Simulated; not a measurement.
All-electron atom: Ce3+ in [Kr] 4d10 4f1 5s2 5p5 6p1 (not the ground configuration).

Calculated with a radial shooting solver on a logarithmic mesh with Libxc functionals: scalar-relativistic Kohn-Sham, LDA (Slater exchange, VWN5 correlation), spin-polarised, spherical densities, finite nucleus; open shells are filled with parallel spins first (spin-orbit coupling, left out, can overturn this in heavy ions); Fermi nuclear charge, rms radius 4.8771 fm.

Energy parts (eV):
| part | energy |
|---|---|
| total | -240848.68 |
| kinetic | 255194.13 |
| electron-nucleus | -581931.17 |
| Hartree | 91375.93 |
| exchange-correlation | -5487.57 |

Orbitals (lengths in bohr, moments of r in powers of bohr; <r^-3> diverges for s and p1/2; r(90%) holds 90 % of the orbital's charge):
1s up: occ. 1; eigenvalue (eV) -40255.98; <r> 0.02459; <r^2> 0.0008221; r(90%) 0.0443
1s down: occ. 1; eigenvalue (eV) -40255.89; <r> 0.02459; <r^2> 0.0008221; r(90%) 0.0443
2s up: occ. 1; eigenvalue (eV) -6472.589; <r> 0.1053; <r^2> 0.01308; r(90%) 0.163
2s down: occ. 1; eigenvalue (eV) -6472.529; <r> 0.1053; <r^2> 0.01308; r(90%) 0.163
2p up: occ. 3; eigenvalue (eV) -5803.501; <r> 0.09240; <r^2> 0.01042; r(90%) 0.150; <r^-3> 7965
2p down: occ. 3; eigenvalue (eV) -5803.421; <r> 0.09240; <r^2> 0.01042; r(90%) 0.150; <r^-3> 7965
3s up: occ. 1; eigenvalue (eV) -1417.307; <r> 0.2790; <r^2> 0.08896; r(90%) 0.409
3s down: occ. 1; eigenvalue (eV) -1416.947; <r> 0.2790; <r^2> 0.08893; r(90%) 0.409
3p up: occ. 3; eigenvalue (eV) -1204.424; <r> 0.2770; <r^2> 0.08892; r(90%) 0.415; <r^-3> 1593
3p down: occ. 3; eigenvalue (eV) -1204.060; <r> 0.2769; <r^2> 0.08889; r(90%) 0.415; <r^-3> 1594
3d up: occ. 5; eigenvalue (eV) -901.0337; <r> 0.2537; <r^2> 0.07590; r(90%) 0.397; <r^-3> 218.5
3d down: occ. 5; eigenvalue (eV) -900.7322; <r> 0.2537; <r^2> 0.07586; r(90%) 0.397; <r^-3> 218.6
4s up: occ. 1; eigenvalue (eV) -310.8348; <r> 0.6376; <r^2> 0.4587; r(90%) 0.916
4s down: occ. 1; eigenvalue (eV) -309.9122; <r> 0.6374; <r^2> 0.4585; r(90%) 0.916
4p up: occ. 3; eigenvalue (eV) -241.2525; <r> 0.6750; <r^2> 0.5181; r(90%) 0.982; <r^-3> 345.8
4p down: occ. 3; eigenvalue (eV) -240.3119; <r> 0.6748; <r^2> 0.5176; r(90%) 0.982; <r^-3> 345.9
4d up: occ. 5; eigenvalue (eV) -141.0238; <r> 0.7440; <r^2> 0.6417; r(90%) 1.12; <r^-3> 38.94
4d down: occ. 5; eigenvalue (eV) -140.0343; <r> 0.7432; <r^2> 0.6403; r(90%) 1.12; <r^-3> 39.00
4f up: occ. 1; eigenvalue (eV) -35.6016; <r> 1.026; <r^2> 1.329; r(90%) 1.73; <r^-3> 4.533
4f down: occ. 0; eigenvalue (eV) -34.4663; <r> 1.023; <r^2> 1.324; r(90%) 1.72; <r^-3> 4.563
5s up: occ. 1; eigenvalue (eV) -69.9230; <r> 1.480; <r^2> 2.451; r(90%) 2.11
5s down: occ. 1; eigenvalue (eV) -68.5810; <r> 1.482; <r^2> 2.460; r(90%) 2.12
5p up: occ. 3; eigenvalue (eV) -51.6070; <r> 1.677; <r^2> 3.162; r(90%) 2.42; <r^-3> 56.92
5p down: occ. 2; eigenvalue (eV) -50.3309; <r> 1.681; <r^2> 3.179; r(90%) 2.42; <r^-3> 56.45
6p up: occ. 1; eigenvalue (eV) -19.0426; <r> 3.747; <r^2> 15.59; r(90%) 5.26; <r^-3> 12.13
6p down: occ. 0; eigenvalue (eV) -18.0133; <r> 3.804; <r^2> 16.10; r(90%) 5.37; <r^-3> 11.80

The highest occupied level is 6p up at -19.043 eV. The configuration is held as typed, so some empty levels lie below it. The density falls to 0.001 e/bohr^3 at r = 4.54 bohr. The electron density at the nucleus is 3.961e+05 e/bohr^3 (large components only). The spin density at the nucleus is -1.327 e/bohr^3 (1s -0.386, 2s -0.014, 3s -1.265, 4s -0.229, 5s 0.568).

Time and hardware: the run behind this took 0.25 s of wall time on one thread (processor not recorded).
